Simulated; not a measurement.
Program: an electronic-structure code. Geometries: PBE0-D4/def2-TZVP. ΔE: electronic, gas phase. CBS: MP2 limit from def2 TZ/QZ plus the TZ coupled-cluster correction, frozen cores. Functionals use def2-TZVPP. B3LYP here is the variant with VWN-RPA as its local correlation; programs differ in this. Scalar relativity is left out up to krypton. One conformer a species, not always the lowest.

Reaction (redistribution): `Cl[SiH2]S[SiH2]Cl` + `C[CH2][Zn][CH3]` → `[CH3][Zn][SiH2]Cl` + `CCS[SiH2]Cl`

**Question.** Is it downhill or uphill in electronic energy at CCSD(T)/CBS, and by how much? (An estimate is asked.)

**Answer.** Computed: Uphill: ΔE = +60.8 kJ/mol.

**Question.** What do these levels give: r2SCAN-D4, B3LYP-D4, ωB97M-V, B2PLYP, PBE, PBE0, MP2/def2-TZVPP, SCS-MP2/def2-TZVPP, CCSD(T)/def2-TZVPP, MP2/def2-QZVPP, HF/CBS(def2), MP2/CBS(def2)? (Best estimate.)

**Answer.** The calculation gave: r2SCAN-D4 59.4, B3LYP-D4 55.3, ωB97M-V 59.1, B2PLYP 58.4, PBE 49.1, PBE0 50.5, MP2/def2-TZVPP 73.6, SCS-MP2/def2-TZVPP 66.9, CCSD(T)/def2-TZVPP 61.3, MP2/def2-QZVPP 73.4, HF/CBS(def2) 46.7, MP2/CBS(def2) 73.1 kJ/mol.

Largest T1 diagnostic among the species: 0.013.

The D4 term adds +5.0 kJ/mol with B3LYP and +2.6 kJ/mol with PBE0; it sums over pairs of atoms, weighted by their polarisabilities, and B3LYP, whose exchange is more repulsive, gets the larger term. In def2-TZVPP, CCSD(T) changes the Hartree–Fock value by +15.1 kJ/mol (the triples alone add +2.0 kJ/mol) and MP2 changes it by +27.4 kJ/mol.

Wall times of runs on species here (9 to 12 atoms): PBE0-D4/def2-TZVPP single point (4 runs), 3.3 to 11 s each on 2 to 4 threads; CCSD(T)/def2-TZVPP single point (2 runs), 3.4 s to 4.1 min each on 2 to 4 threads, plus one NVIDIA H100 GPU for one of the runs. They ran on various AMD EPYC and Arm Neoverse processors. The hosts and some GPUs were shared with other jobs. The program was a development build.
